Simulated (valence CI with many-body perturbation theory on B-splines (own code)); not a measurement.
Values are calculated unless marked as measured or tabulated.
## Db XLII: what each term of the Hamiltonian does

Method: valence CI with perturbative core correlation (CI+MBPT): four valence electrons over a frozen Dirac-Fock core [Kr] 4d10 4f14, radial functions for each j: 11 s, 11 p, 9 d, 7 f, 5 g, 2 h, 1 i, with the one-electron correlation potential Σ1, the two-electron term Σ2, the three-electron term Σ3, Breit, model QED; selected CI, second order for the rest (own B-spline code, finite nucleus).

The last digits are not significant, and no measured levels were compared; by estimate large intervals hold to a few tenths of a per cent, small ones and those within an open d or f shell to about a per cent. The list stops below the first excitations out of the core. The start configuration was taken from a lighter ion of the sequence.

Each rung adds one term. CI alone is the Dirac-Coulomb CI over the frozen core; QED comes last and gives the full result, which names the levels. Energies are above (5s^2 5p1/2^2) J=0 on the same rung, in cm⁻¹.

Levels are named by their leading jj configuration (3d3/2^4 stands for four electrons in 3d with j = 3/2), which in mixed levels can hold well under half, so a name can repeat and another be missing.

```
                 Level  CI alone
(5s^2 5p1/2 5p3/2) J=1   1371510
(5s^2 5p1/2 5p3/2) J=2   1398350
(5s 5p1/2^2 5p3/2) J=2   2143300
(5s 5p1/2^2 5p3/2) J=1   2238150
```

Question: What do these energies become with core correlation, Breit and QED?

Answer: (5s^2 5p1/2 5p3/2) J=1 1369810 (-1702); (5s^2 5p1/2 5p3/2) J=2 1395690 (-2655); (5s 5p1/2^2 5p3/2) J=2 2141140 (-2155); (5s 5p1/2^2 5p3/2) J=1 2227860 (-10286).

Question: How does the ionisation energy move along the ladder, and which term matters most?

Answer: CI alone 1734.2, + Σ1 1737.5, + Σ2 1738.8, + Σ3 1738.7, + Breit 1735.4, + QED 1735.2 eV. The largest step is Σ1, 3.4 eV, with Breit about as large (-3.2).

Time and hardware: the run behind this needed 82 s of wall time on one thread of Arm Neoverse V2. The host was shared, so the time is rough.
